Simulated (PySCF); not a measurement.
## Vertical excitation energies

Compound: C5H12Si.
SMILES: `C=CCCC[SiH3]`

Method used: TDDFT CAM-B3LYP/def2-SVPD, vertical, gas phase, core orbitals frozen in the response in PySCF 2.14.0, density-fitted response routines. Isolated species at its GFN2-xTB geometry (one conformer only). Torsions of this conformer, `[CH2:1]=[CH:2][CH2:3][CH2:4][CH2:5][SiH3:6]`: C1–C2–C3–C4 -119°, C2–C3–C4–C5 180°, C3–C4–C5–Si6 180°.

```json
{"state": "S1", "E (eV)": "7.33", "E (hartree)": "0.2693", "f": "0.023", "main configurations (H = HOMO, L = LUMO)": "H→L+3 (51%), H→L (31%), H→L+2 (12%)"}
{"state": "S2", "E (eV)": "7.47", "E (hartree)": "0.2745", "f": "0.535", "main configurations (H = HOMO, L = LUMO)": "H→L+1 (93%)"}
{"state": "S3", "E (eV)": "7.77", "E (hartree)": "0.2854", "f": "0.044", "main configurations (H = HOMO, L = LUMO)": "H→L (35%), H-1→L (26%), H→L+3 (25%)"}
{"state": "S4", "E (eV)": "7.83", "E (hartree)": "0.2878", "f": "0.0015", "main configurations (H = HOMO, L = LUMO)": "H→L+4 (61%), H→L+5 (22%)"}
{"state": "S5", "E (eV)": "8.10", "E (hartree)": "0.2975", "f": "0.0072", "main configurations (H = HOMO, L = LUMO)": "H-1→L+1 (36%), H-5→L+1 (21%), H-2→L+1 (18%)"}
{"state": "S6", "E (eV)": "8.25", "E (hartree)": "0.3031", "f": "0.0073", "main configurations (H = HOMO, L = LUMO)": "H→L+5 (36%), H-1→L (28%), H→L+7 (9%)"}
{"state": "S7", "E (eV)": "8.46", "E (hartree)": "0.3110", "f": "0.059", "main configurations (H = HOMO, L = LUMO)": "H-1→L (26%), H→L+5 (23%), H→L (14%)"}
{"state": "S8", "E (eV)": "8.63", "E (hartree)": "0.3173", "f": "0.072", "main configurations (H = HOMO, L = LUMO)": "H→L+2 (20%), H-1→L+7 (11%), H-1→L+2 (11%)"}
```

Triplets, Tamm–Dancoff:

| state | E (eV) | λ (nm) | main configurations (H = HOMO, L = LUMO) |
| --- | --- | --- | --- |
| T1 | 4.50 | 275.3 | H→L+1 (85%) |
| T2 | 7.19 | 172.4 | H→L+3 (49%), H→L (30%), H→L+2 (12%) |
| T3 | 7.50 | 165.2 | H-1→L (37%), H→L+3 (24%), H→L (19%) |

The lowest singlet comes at 169 nm (707 kJ/mol) in the vacuum ultraviolet; it is weak; its leading configuration is HOMO→LUMO+3 (51%). The most intense listed level is S2 at 7.47 eV (166 nm, f = 0.535), 0.14 eV above S1. Löwdin shares by element: HOMO carbon 81% or more (atoms not listed hold the other 19%); LUMO silicon 35%, carbon 18% or more, hydrogen 6% or more (atoms not listed hold the other 41%). The listed states span 1.31 eV, and the widest gap between neighbours is 0.30 eV (S2 to S3). The oscillator strengths of these states sum to 0.750; summed over the whole spectrum of an exact calculation they would give the number of electrons, 56 (Thomas–Reiche–Kuhn). Weighted by f, the mean energy of these states is 7.69 eV. The window holds the lowest 8 singlets.

On Arm Neoverse N1, one thread, shared host with 64 logical CPUs at a one-minute load of 59, this took 95 s of wall time (with the writing of density and orbital grids) and 1.0 GiB of memory at its peak.
